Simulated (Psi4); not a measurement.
H5OSi2, charge +1, singlet, at a GFN2-xTB geometry (a state made from the parent by changing its charge); BLYP/aug-pcseg-1 (Psi4).

Input for Psi4:
```
memory 2 GB

molecule mol {
1 1
Si    1.599546   -0.377732    0.260992
O     0.112419   -0.027970    0.013900
Si   -1.588224    0.375492   -0.257898
H     2.061980   -1.648276   -0.259614
H     2.382533    0.599916    0.989292
H    -1.457819    1.762531   -0.679354
H    -1.935639   -0.595217   -1.285069
H    -2.108913    0.136177    1.080226
}

set {
  basis aug-pcseg-1
  reference rks
}

energy('blyp')
print_variables()
```

Predict the main parts of the log of this Psi4 run.


```
   => Loading Basis Set <=

    Name: AUG-PCSEG-1
    Role: ORBITAL
    Keyword: BASIS

         ---------------------------------------------------------
                                   SCF
               by Justin Turney, Rob Parrish, Andy Simmonett
                          and Daniel G. A. Smith
                              RKS Reference
         ---------------------------------------------------------

  ==> Geometry <==

    Molecular point group: c1
    Full point group: C1

    Geometry (in Angstrom), charge = 1, multiplicity = 1:

       Center              X                  Y                   Z               Mass
    ------------   -----------------  -----------------  -----------------  -----------------
         SI           1.585923711390    -0.374446825414     0.259002572805    27.976926534650
         O            0.098796711390    -0.024684825414     0.011910572805    15.994914619570
         SI          -1.601846288610     0.378777174586    -0.259887427195    27.976926534650
         H            2.048357711390    -1.644990825414    -0.261603427195     1.007825032230
         H            2.368910711390     0.603201174586     0.987302572805     1.007825032230
         H           -1.471441288610     1.765816174586    -0.681343427195     1.007825032230
         H           -1.949261288610    -0.591931825414    -1.287058427195     1.007825032230
         H           -2.122535288610     0.139462174586     1.078236572805     1.007825032230

  Running in c1 symmetry.

  Rotational constants: A =      1.75743  B =      0.09421  C =      0.09246 [cm^-1]
  Rotational constants: A =  52686.30603  B =   2824.23076  C =   2771.89844 [MHz]
  Nuclear repulsion =  147.876032530159819

  Charge       = 1
  Multiplicity = 1
  Electrons    = 40
  Nalpha       = 20
  Nbeta        = 20

  ==> Algorithm <==

  SCF Algorithm Type is DF.
  DIIS enabled.
  MOM disabled.
  Fractional occupation disabled.
  Guess Type is SAD.
  Energy threshold   = 1.00e-06
  Density threshold  = 1.00e-06
  Integral threshold = 1.00e-12

  ==> Primary Basis <==

  Basis Set: AUG-PCSEG-1
    Blend: AUG-PCSEG-1
    Number of shells: 56
    Number of basis functions: 122
    Number of Cartesian functions: 128
    Spherical Harmonics?: true
    Max angular momentum: 2

  ==> DFT Potential <==

   => LibXC <=

    Version 7.1.2
    S. Lehtola, C. Steigemann, M. J. T. Oliveira, and M. A. L. Marques,  SoftwareX 7, 1–5 (2018) (10.1016/j.softx.2017.11.002)

[...]
   @DF-RKS iter   4:  -656.91149763273279   -9.83159e-03   4.14507e-04 ADIIS/DIIS
   @DF-RKS iter   5:  -656.91312749685414   -1.62986e-03   9.45324e-05 DIIS
   @DF-RKS iter   6:  -656.91318546122966   -5.79644e-05   3.02910e-05 DIIS
   @DF-RKS iter   7:  -656.91319204389674   -6.58267e-06   7.33205e-06 DIIS
   @DF-RKS iter   8:  -656.91319243465989   -3.90763e-07   1.31798e-06 DIIS
   @DF-RKS iter   9:  -656.91319244783062   -1.31707e-08   2.68440e-07 DIIS
  Energy and wave function converged.

  ==> Post-Iterations <==

   Electrons on quadrature grid:
      Ntotal   =   39.9999952370 ; deviation = -4.763e-06

    Orbital Energies [Eh]
    ---------------------

    Doubly Occupied:

[...]
    Virtual:

[...]
    Final Occupation by Irrep:
              A
    DOCC [    20 ]
    NA   [    20 ]
    NB   [    20 ]

  @DF-RKS Final Energy:  -656.91319244783062

   => Energetics <=

    Nuclear Repulsion Energy =            147.8760325301598186
    One-Electron Energy =               -1194.0156444668850781
    Two-Electron Energy =                 441.2701719710724433
    DFT Exchange-Correlation Energy =     -52.0437524821778084
    Empirical Dispersion Energy =           0.0000000000000000
    VV10 Nonlocal Energy =                  0.0000000000000000
    Total Energy =                       -656.9131924478306246

Computation Completed

Properties will be evaluated at   0.000000,   0.000000,   0.000000 [a0]

Properties computed using the SCF density matrix

 Multipole Moments:

 ------------------------------------------------------------------------------------
     Multipole            Electronic (a.u.)      Nuclear  (a.u.)        Total (a.u.)
 ------------------------------------------------------------------------------------

 L = 1.  Multiply by 2.5417464519 to convert [e a0] to [Debye]
 Dipole X            :          2.3204647           -1.0554344            1.2650303
 Dipole Y            :         -0.5493244            0.2545521           -0.2947723
 Dipole Z            :          0.3736114           -0.1541440            0.2194674
 Magnitude           :                                                    1.3173300

 ------------------------------------------------------------------------------------

  Variable Map:
  ----------------------------------------------------------------------------
[...]
  Array Variable Map:
  ----------------------------------------------------------------------------
[...]
[...]
```
